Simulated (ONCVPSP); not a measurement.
**Logarithmic derivatives: Lu (Z = 71), ONCV**

```json
{
  "Element": "Lu",
  "Generator": "ONCVPSP 4.0.1",
  "Type": "optimised norm-conserving Vanderbilt (ONCV)",
  "Functional": "PBEsol",
  "Relativity": "scalar-relativistic",
  "Frozen core": "[Kr] 4d10",
  "Valence charge": "25",
  "Reference configuration": "4f14 5s2 5p6 5d1 6s2",
  "Partial waves": "5s+6s: rc 1.80 bohr, ncon 4, nbas 7, qcut 8.7 1/bohr, 3 projectors, debl 2.8 Ha; 5p: rc 1.40 bohr, ncon 4, nbas 9, qcut 5.8 1/bohr, 1 projector; 5d: rc 2.20 bohr, ncon 4, nbas 7, qcut 4.8 1/bohr, 2 projectors, debl 1.2 Ha; 4f: rc 1.05 bohr, ncon 3, nbas 8, qcut 17 1/bohr, 1 projector",
  "Local potential": "polynomial inside 0.70 bohr (lpopt 5, dvloc0 1 Ha)",
  "Core correction": "Teter function, fcfact 3.5, rcfact 1.3"
}
```

The phase is arctan(r·R′/R) of the radial function R(r), unwrapped; energies in Ha, scanned from -4 to 5 Ha. A pole is an energy at which the radial function vanishes at the test radius. The pseudo phase is shifted by a multiple of π to meet the all-electron one at the reference energy, and phase errors are pseudo minus all-electron; the curves can meet again beyond the range given. Levels narrower than the energy grid can be missing from the lists of poles.

For each channel, where are the poles, and over which energies does the pseudopotential scatter like the atom?

```
channel  radius (bohr)  reference energy (Ha)  poles, all-electron  poles, pseudo  unbroken range about the reference energy with phases within 0.05 rad  phase error 1 Ha above the reference energy (rad)
      s           1.83                  -0.17                -1.80          -1.80                                                        the whole range                                             +0.000
      p           1.42                  -1.16                 1.79           1.68                                                              below 4.0                                             -0.001
      d           2.23                  -0.06                 0.84           0.84                                                        the whole range                                             +0.000
      f           1.07                  -0.35                 0.70           0.74                                                              below 2.6                                             +0.008
```

Note: ghosts flagged at negative energy: s at -640.1 eV, p at -208.2 eV; GHOST(+) flagged for d at 265.7 eV. A true bound ghost makes a file unfit for plane-wave use.

Phases in the d channel:

```tsv
E (Ha)	all-electron	pseudo
-3.98	1.376	1.376
-3.50	1.359	1.359
-3.02	1.337	1.337
-2.54	1.308	1.308
-2.06	1.264	1.264
-1.58	1.193	1.193
-1.10	1.048	1.048
-0.62	0.603	0.603
-0.14	-0.768	-0.768
0.34	-1.369	-1.369
0.82	-1.566	-1.566
1.30	-1.693	-1.693
1.78	-1.840	-1.840
2.26	-2.155	-2.155
2.74	-3.295	-3.298
3.22	-4.215	-4.217
3.70	-4.458	-4.459
4.18	-4.561	-4.562
4.66	-4.622	-4.623
```

Timing: the ONCVPSP run behind this took 5.9 s of wall time on one thread (processor not recorded).
